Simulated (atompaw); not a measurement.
## Pa: PAW (atompaw) pseudisation with LDA (PW92), non-relativistic reference atom.

atompaw 4.2.0.5 input, output lines left out:

```
Pa 91
LDA-PW loggrid 2001 logderivrange -3 5 201
7 7 6 5 0 0
7 0 1.5
7 1 0
6 2 1.5
5 3 2
0 0 0
c
c
c
c
c
c
v
c
c
c
c
c
v
c
c
c
v
c
v
3
3.00 2.20 2.95 1.65
y
2.75
n
y
0.8
n
y
0.5
n
y
0.35
n
custom polynom gramschmidtortho besselshape
4 -0.5 vpsmatchnc
3.00
1.90
3.00
3.00
3.00
3.00
3.00
1.65
```

Problem. Does the generator finish with these settings?

Solution. Yes, a potential is produced.

Problem. Estimate the cutoffs (Ry, on a coarse ladder) from which the occupation-weighted sum of valence levels, in a spherical-Bessel basis at the reference potential, stays within 10 and 1 mRy of its value at 400 Ry.

Solution. 12 Ry and 21 Ry.

Problem. What does a ghost test show?

Solution. Ghost states, extra bound levels that the all-electron valence spectrum of the same l lacks: s at -40.5 eV, p at -21.0 eV, s at -9.3 eV. A true bound ghost makes a file unfit for plane-wave use.

Problem. Is the overlap operator S = 1 + Σ q|β⟩⟨β| positive definite (Bessel basis up to 400 Ry)?

Solution. Yes: its lowest eigenvalue is 0.38 (s channel).

Problem. Which valence shell sets the plane-wave cutoff?

Solution. 5f: its level needs 15 Ry to come within 1 mRy, against 10 Ry for 6d.

Time and hardware: the atompaw run behind this took 3.1 s of wall time on one thread (processor not recorded).
